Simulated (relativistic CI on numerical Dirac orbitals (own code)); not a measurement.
## Cubic crystal-field splitting of Th3+ by operator equivalents

Problem. Th3+ (5f) sits in a cubic field with the Wybourne parameters B⁴₀ = 5770 and B⁶₀ = 1520 cm⁻¹. Find the levels of its ground J multiplet, neglecting the mixing with the other J.

Working.
1. One f electron has the ground level ²F5/2 with g_J = 6/7 and the Stevens factor β = 2/315. Rank 6 cannot act within J = 5/2.
2. Stevens form: B₄ = β B⁴₀/8 = 4.5794 cm⁻¹, in H = B₄(O₄⁰ + 5O₄⁴).
3. The eigenvalues of O₄⁰ + 5O₄⁴ for J = 5/2 are −240 (Γ7 doublet) and +120 (Γ8 quartet): E(Γ7) = -1099.0, E(Γ8) = 549.5 cm⁻¹.
4. Order and energies above the lowest: Γ7 0.0, Γ8 1648.6 cm⁻¹. A Γ7 ground doublet has the isotropic |g| = 1.429.

Check. Diagonalising spin-orbit coupling (free-ion gap 3835 cm⁻¹, from a Dirac-Coulomb-Breit calculation) and field together in all 14 states gives Γ7 0.0, Γ8 1280.6 cm⁻¹, with |g| = 1.378. The other multiplet starts at 3807 cm⁻¹; the differences from the hand values come from J mixing and grow with the ratio of the field to that gap. Here they are large, so operator equivalents within one J are not enough.
